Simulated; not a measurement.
The numbers below are computed, except where a source is named.
All-electron atom: Eu III in [Xe] 4f7. Level of theory: scalar-relativistic Kohn-Sham, LDA (Slater exchange, VWN5 correlation), spin-polarised, spherical densities, point nucleus; open shells are filled with parallel spins first (spin-orbit coupling, left out, can overturn this in heavy ions) (a radial shooting solver on a logarithmic mesh with Libxc functionals).

Local quantities along the radius. ELF = 1/(1 + alpha^2) is the electron localisation function; alpha = (tau - tau_W)/tau_unif compares the Pauli kinetic energy density with that of the uniform gas (summed over spins); 4 pi r^2 rho is in e/bohr; -r V(r) is the screened charge that the Kohn-Sham potential of spin up presents (atomic units). tau is taken from the large components.

r (bohr)	ELF	alpha	4 pi r^2 rho	-r V(r)
0.002115	0.999	0.02741	12.68	62.25
0.002798	0.999	0.03080	19.12	62.00
0.003703	0.999	0.03634	28.04	61.68
0.004899	0.998	0.04557	39.62	61.25
0.006482	0.996	0.06166	53.37	60.69
0.008577	0.992	0.09174	67.51	59.98
0.01135	0.977	0.1532	78.89	59.06
0.01501	0.922	0.2903	83.83	57.91
0.01987	0.733	0.6038	80.97	56.47
0.02629	0.426	1.160	74.98	54.69
0.03478	0.331	1.421	76.23	52.53
0.04602	0.516	0.9678	91.15	49.93
0.06089	0.724	0.6181	108.7	46.87
0.08056	0.696	0.6613	107.1	43.33
0.1066	0.416	1.184	88.42	39.34
0.141	0.387	1.257	85.20	34.97
0.1866	0.683	0.6818	97.54	30.34
0.2469	0.704	0.6477	80.74	25.66
0.3241	0.286	1.579	46.62	21.21
0.4288	0.408	1.206	42.36	16.78
0.5674	0.731	0.6062	46.81	12.65
0.7507	0.580	0.8514	30.63	9.215
0.9933	0.328	1.430	15.78	6.654
1.314	0.511	0.9783	10.50	4.857
1.739	0.651	0.7320	6.193	3.690
2.301	0.439	1.131	2.216	3.013
3.044	0.083	3.322	0.4243	2.607
4.028	0.003	18.35	0.03987	2.326
5.33	0.000	160.8	0.001822	2.143

On this mesh the ELF has minima near r = 0.035, 0.12, 0.37, 0.99 bohr, which separate the shells, and maxima near 0.070 (0.74), 0.21 (0.74), 0.57 (0.73), 1.7 (0.65).

Self-consistent cycle (total energy in hartree, residual of the potential): 1: -10829.48463, 9e+00; 2: -10835.25027, 4e+00; 3: -10836.30505, 6e-01; 4: -10836.18278, 1e+00; 5: -10836.35260, 3e-02; 6: -10836.35558, 4e-02; 7: -10836.35578, 2e-02; 8: -10836.35584, 6e-03; 9: -10836.35585, 5e-05; 10: -10836.35585, 7e-05; 11: -10836.35585, 6e-05; 12: -10836.35585, 6e-06; 13: -10836.35585, 7e-08; 14: -10836.35585, 2e-08; 15: -10836.35585, 6e-10.

The calculation behind this took 5.7 s (wall time) on one thread (processor not recorded).
